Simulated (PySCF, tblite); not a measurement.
Isomers of C3H9OSi (doublet state), one GFN2-xTB conformer each. Single-point energies are computed at B3LYP/pcH-1 (PySCF, gas phase, no added dispersion term), electronic only. GFN2-xTB treats the open shell by occupation alone, and not every SCF solution was tested for stability.

| SMILES | GFN2-xTB relative energy (kcal/mol) |
| --- | --- |
| CC(C)O[SiH2] | 1.7 |
| C[C](C)O[SiH3] | 0.0 |
| [CH2]O[SiH2]CC | 20.5 |
| C[Si](C)CO | 54.8 |

Conformers: `[CH3:1][CH:2]([CH3:3])[O:4][SiH2:5]` (doublet state) with C1–C2–O4–Si5 -156°, C2–O4–Si5–H 178° and -56°; `[CH3:1][C:2]([CH3:3])[O:4][SiH3:5]` (doublet state) with C1–C2–O4–Si5 -12°; `[CH2:1][O:2][SiH2:3][CH2:4][CH3:5]` (doublet state) with H–C1–O2–Si3 2° and 178°, C1–O2–Si3–C4 -179°, O2–Si3–C4–C5 -63°; `[CH3:1][Si:2]([CH3:3])[CH2:4][OH:5]` (doublet state) with C1–Si2–C4–O5 177°, Si2–C4–O5–H 64°.

What does B3LYP/pcH-1 give for the same structures?

```csv
SMILES,B3LYP/pcH-1 E (Eh),B3LYP/pcH-1 (kcal/mol),GFN2-xTB (kcal/mol),point group
CC(C)O[SiH2],-484.46055,0.0,1.7,C1
[CH2]O[SiH2]CC,-484.45552,3.2,20.5,C1
C[C](C)O[SiH3],-484.45381,4.2,0.0,–
C[Si](C)CO,-484.44601,9.1,54.8,C1
```

GFN2-xTB puts C[C](C)O[SiH3] lowest instead; measured from each level's own lowest isomer, the values differ by up to 45.7 kcal/mol (C[Si](C)CO: 54.8 against 9.1). As drawn, the lowest has an Si–O bond, which the highest lacks; the highest has an O–H bond and an Si–C bond, which the lowest lacks. Neighbours under 5.0 kcal/mol apart (CC(C)O[SiH2] and [CH2]O[SiH2]CC; [CH2]O[SiH2]CC and C[C](C)O[SiH3]; C[C](C)O[SiH3] and C[Si](C)CO) can change places with a better method, another conformer or zero-point energy.

What happens when harmonic zero-point energies from GFN2-xTB frequencies are added?

```
        SMILES  ZPE (kcal/mol)  electronic (kcal/mol)  with ZPE (kcal/mol)
  CC(C)O[SiH2]            70.2                    0.0                  0.0
[CH2]O[SiH2]CC            67.7                    3.2                  0.6
C[C](C)O[SiH3]            66.7                    4.2                  0.8
    C[Si](C)CO            71.4                    9.1                 10.3
```

The zero-point energies span 4.7 kcal/mol. The order is unchanged.

Wall times with 14 atoms in the input: PySCF (4 runs), 38 to 44 s each. They ran on one thread of Arm Neoverse V1. The times give a sense of scale. The hosts were shared, so the times are rough.
